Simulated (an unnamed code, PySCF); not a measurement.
Reaction (SMILES): [GeH3] (GeH3) → [GeH2] (GeH2) + H atom (the Ge-H bond at the site shown breaks; other sites are not compared here)
Geometries: B3LYP-D3(BJ)/def2-TZVP minima from the unnamed code. Unstable Hartree-Fock reference: [GeH2] (GeH2).

Quantity: bond dissociation energy (enthalpy at 298 K, with B3LYP-D3(BJ) rigid-rotor harmonic-oscillator terms from PySCF), in kcal/mol. Cores are frozen in the correlated levels unless marked. UHF or UKS for open shells. Spin-orbit coupling is left out. The frozen core is the preceding noble-gas configuration, with the filled d and f shells of earlier blocks. Non-relativistic. CBS(X,Y): correlation extrapolated as X^-3; Hartree-Fock from the larger set.

```
level                                        program  bond dissociation energy (kcal/mol)
------------------------------------  --------------  -----------------------------------
BLYP-D3(BJ)/def2-TZVPD               unnamed + dftd3                                 55.7
BLYP-D4/def2-TZVPD                   unnamed + dftd4                                 55.6
PBE0/STO-3G                                  unnamed                                106.1
TPSSh/def2-TZVPD                               PySCF                                 63.3
M06-2X/def2-TZVPD                              PySCF                           (withheld)
LC-wPBE-D3(BJ)/def2-TZVPD            unnamed + dftd3                                 63.6
LC-wPBE-D4/def2-TZVPD                unnamed + dftd4                                 63.6
SCS-MP2/def2-TZVPP                           unnamed                                 59.1
SCS-MP2/def2-QZVPP                           unnamed                                 59.6
CCSD/aug-cc-pVDZ                             unnamed                                 57.2
CCSD/def2-SVPD                               unnamed                           (withheld)
CCSD/def2-TZVPPD                             unnamed                           (withheld)
CCSD/cc-pVQZ                                 unnamed                                 60.0
CCSD(T)/CBS(aug-cc-pVTZ,aug-cc-pVQZ)         unnamed                           (withheld)
```

Q: Fill in the missing entries.

A: 
- M06-2X/def2-TZVPD, bond dissociation energy (kcal/mol): 60.8
- CCSD/def2-SVPD, bond dissociation energy (kcal/mol): 58.2
- CCSD/def2-TZVPPD, bond dissociation energy (kcal/mol): 59.4
- CCSD(T)/CBS(aug-cc-pVTZ,aug-cc-pVQZ), bond dissociation energy (kcal/mol): 60.4
